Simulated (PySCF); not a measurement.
In(Me)(OH)2(PH3) (CH8InO2P), SMILES P.[CH3][In]([OH])[OH] (of its parts, which are bonded in the computed structure), neutral, multiplicity 1.

Coordinates come from a r2SCAN-D4/def2-SVP optimisation. The def2 effective core potentials stand for the cores of In; spin–orbit coupling is left out. Other conformers were not sampled.

These are TDA-PBE/def2-SVPD in PySCF 2.14.0 values and carry that method's errors.

Vertical excitations. 

Computed UV-visible absorptions:
```
state  energy (eV)  λ (nm)      f                                                                main pairs
-----  -----------  ------  -----  ------------------------------------------------------------------------
S1            4.62     268  0.029                                                            HOMO→LUMO 91 %
S2            4.81     258  0.044                                                          HOMO−1→LUMO 92 %
S3            5.39     230  0.006                                                          HOMO→LUMO+1 90 %
S4            5.45     228  0.035  HOMO−3→LUMO 40 %, HOMO−2→LUMO 31 %, HOMO−1→LUMO+3 13 %, HOMO→LUMO+3 11 %
S5            5.52     224  0.028                      HOMO→LUMO+3 58 %, HOMO−2→LUMO 16 %, HOMO→LUMO+2 14 %
S6            5.55     223  0.001                                                        HOMO−1→LUMO+1 91 %
S7            5.59     222  0.106                      HOMO−3→LUMO 28 %, HOMO−2→LUMO 25 %, HOMO→LUMO+2 24 %
S8            5.65     220  0.002                                                        HOMO−1→LUMO+2 93 %
S9            5.89     211  0.063   HOMO→LUMO+2 34 %, HOMO→LUMO+3 14 %, HOMO−2→LUMO+2 14 %, HOMO−3→LUMO 8 %
S10           5.94     209  0.008                                    HOMO−2→LUMO+1 62 %, HOMO−1→LUMO+3 24 %
T1            4.34     285      0                                                            HOMO→LUMO 97 %
T2            4.49     276      0                                                          HOMO−1→LUMO 99 %
T3            4.83     257      0                                                          HOMO−2→LUMO 96 %
T4            5.03     246      0                                                          HOMO−3→LUMO 94 %
```
Triplets are in the Tamm–Dancoff approximation.
